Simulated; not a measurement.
Reactions of C10H20, SMILES `C=CCCCCCCCC`.

Calculated with an electronic-structure code (gas phase, PBE0-D4/def2-TZVP geometries, no zero-point term in ΔE). CCSD(T)/CBS is the MP2 limit (def2-TZVPP, def2-QZVPP) plus CCSD(T) − MP2 in def2-TZVPP, frozen cores. This one scheme is used for every species. Functionals use def2-TZVPP. B3LYP here is the variant with VWN-RPA as its local correlation; programs differ in this. Each species was taken in one conformer, which may not be the lowest.

```tsv
reaction	CCSD(T)/CBS(def2) (eV)
`C=CCCCCCCCC` + `C=CN[SiH3]` → `C=CCN([SiH3])C=C` + `CCCCCCC`	0.09
`C=CCCCCCCCC` + H₂O → `CCCCCCCO` + `C=CC`	0.39
`C=CCCCCCCCC` + H₂O → `CCCCCCCCO` + `C=C`	?
`C=CCCCCCCCC` + CH₃NH₂ → `CCCCNC` + `C=CCCCC`	0.08
`C=CCCCCCCCC` + `C#C` → `C#CCCCCCCC` + `C=CC`	-0.36
`C=CCCCCCCCC` + `O=CO` → `C=CCC(=O)O` + `CCCCCCC`	-0.40
`C=CCCCCCCCC` + H₂S → `CCCCCS` + `C=CCCC`	?
`C=CCCCCCCCC` + `CBO` → `CBOCC` + `C=CCCCCCC`	?
`C=CCCCCCCCC` + `CCC#N` → `CCCCCCCC#N` + `C=CCCC`	-0.17
`C=CCCCCCCCC` + `CCC` → `C=CCCCCC` + `CCCCCC`	-0.09
```

(1) Fill in the missing values. (Estimate.)

Largest T1 diagnostic: 0.016, for `O=CO`.

## Answers

(1) Computed: `C=CCCCCCCCC` + H₂O → `CCCCCCCCO` + `C=C`: +0.50 eV; `C=CCCCCCCCC` + H₂S → `CCCCCS` + `C=CCCC`: -0.06 eV; `C=CCCCCCCCC` + `CBO` → `CBOCC` + `C=CCCCCCC`: +0.27 eV.

Wall-clock times of runs on species here: PBE0-D4/def2-TZVP vibrational analysis (13 runs), 0.8 s to 5 min each. They ran on 2 to 4 threads of various AMD EPYC and Arm Neoverse processors (where recorded), plus one NVIDIA H100 GPU for one of the runs. Some shared hosts and GPUs; development build.
